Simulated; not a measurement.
Reactions of GeH12Si4 (`[SiH3][SiH2][SiH2][SiH2][GeH3]`).

Gas-phase electronic energies from the program, PBE0-D4/def2-TZVP geometries. CCSD(T)/CBS is the MP2 limit (def2-TZVPP, def2-QZVPP) plus CCSD(T) − MP2 in def2-TZVPP, frozen cores. This one scheme is used for every species. DFT in def2-TZVPP. B3LYP here is the variant with VWN-RPA as its local correlation; programs differ in this. For Ga, Ge outer-core shells are correlated without core-valence functions, which leaves a few kJ/mol of doubt a bond. Scalar relativity is left out up to krypton. One conformer a species, not always the lowest.

```csv
reaction,CCSD(T)/CBS(def2) (kcal/mol)
`[SiH3][SiH2][SiH2][SiH2][GeH3]` + `[OH][GeH]([OH])[GeH3]` → `[OH][Ge]([OH])([SiH3])[GeH3]` + `[SiH3][SiH2][SiH2][GeH3]`,-1.4
`[SiH3][SiH2][SiH2][SiH2][GeH3]` + NH₃ → `N[SiH2][SiH3]` + `[SiH3][SiH2][GeH3]`,-4.0
`[SiH3][SiH2][SiH2][SiH2][GeH3]` + `[Cl][GaH2]` → `[Cl][GaH][GeH3]` + `[SiH3][SiH2][SiH2][SiH3]`,-3.8
`[SiH3][SiH2][SiH2][SiH2][GeH3]` + `[SiH3]Cl` → `Cl[SiH2][SiH2][GeH3]` + `[SiH3][SiH2][SiH3]`,?
`[SiH3][SiH2][SiH2][SiH2][GeH3]` + `O[SiH2]S` → `O[SiH2]S[SiH2][SiH3]` + `[SiH3][SiH2][GeH3]`,?
`[SiH3][SiH2][SiH2][SiH2][GeH3]` + `FC(F)F` → `F[C](F)(F)[GeH3]` + `[SiH3][SiH2][SiH2][SiH3]`,16.2
`[SiH3][SiH2][SiH2][SiH2][GeH3]` + `[OH][Ga]([F])[F]` → `[F][Ga]([F])[O][SiH3]` + `[SiH3][SiH2][SiH2][GeH3]`,-20.3
`[SiH3][SiH2][SiH2][SiH2][GeH3]` + `[NH2][AlH2]` → `[AlH2][NH][SiH2][SiH3]` + `[SiH3][SiH2][GeH3]`,-6.9
`[SiH3][SiH2][SiH2][SiH2][GeH3]` + `O[SiH](O)F` → `O[SiH](F)[O][GeH3]` + `[SiH3][SiH2][SiH2][SiH3]`,?
`[SiH3][SiH2][SiH2][SiH2][GeH3]` + `NB(O)F` → `NB(F)[O][GeH3]` + `[SiH3][SiH2][SiH2][SiH3]`,-1.9
```

Question: Fill in the missing values. (Best estimate.)

Answer: the program gave: `[SiH3][SiH2][SiH2][SiH2][GeH3]` + `[SiH3]Cl` → `Cl[SiH2][SiH2][GeH3]` + `[SiH3][SiH2][SiH3]`: +2.7 kcal/mol; `[SiH3][SiH2][SiH2][SiH2][GeH3]` + `O[SiH2]S` → `O[SiH2]S[SiH2][SiH3]` + `[SiH3][SiH2][GeH3]`: -10.2 kcal/mol; `[SiH3][SiH2][SiH2][SiH2][GeH3]` + `O[SiH](O)F` → `O[SiH](F)[O][GeH3]` + `[SiH3][SiH2][SiH2][SiH3]`: -2.7 kcal/mol.

Largest T1 diagnostic: 0.015, for `[OH][Ga]([F])[F]`.

Wall-clock times of runs on species here (4 to 17 atoms): PBE0-D4/def2-TZVPP single point (25 runs), 0.46 to 7.5 s each on 2 to 8 threads, plus one NVIDIA H100 GPU for 2 of the runs; PBE0-D4/def2-TZVP relaxation (25 runs), 2.4 to 79 s each on 2 to 8 threads, plus one NVIDIA H100 GPU for 3 of the runs; CCSD(T)/def2-QZVPP single point (7 runs), 5.5 to 77 s each on 2 to 4 threads, plus one NVIDIA H100 GPU for 2 of the runs; PBE0-D4/def2-TZVP vibrational analysis (17 runs), 6 s to 3.4 min each on 2 to 8 threads. They ran on various AMD EPYC, Arm Neoverse and Intel Xeon processors (where recorded). Some hosts and some GPUs were shared with other jobs. The program was a development build.
